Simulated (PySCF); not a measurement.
Cl2Mn, sextet, at a GFN2-xTB geometry (such geometries of metal compounds can be far from the true shape).

Here is a job for PySCF.
```python
from pyscf import gto, scf, dft

mol = gto.M(
    atom='''
Mn    0.00000000    0.00000000    0.00000000
Cl    0.00000000    0.00000000    1.97614452
Cl   -0.00000000   -0.00000000   -1.97614452
''',
    basis='3-21g',
    spin=5,
    verbose=5,
)

mf = dft.UKS(mol)
mf.xc = 'mn15'
mf.kernel()
mf.analyze()
```

Question: What is the computed dipole moment (MN15/3-21G (PySCF))?

Answer: 0.00 D

Question: What is the computed total energy (MN15/3-21G)?

Answer: -2060.4388 Eh

Question: What number of basis functions does MN15/3-21G give?

Answer: 53

Question: What <S^2> does MN15/3-21G give?

Answer: 8.758

Question: What HOMO energy does MN15/3-21G give?

Answer: -8.87 eV

Question: Give the nuclear repulsion energy at the level MN15/3-21G.

Answer: 266.3098 Eh

These values belong to the state on which the SCF converged, which isn't shown to be the lowest.
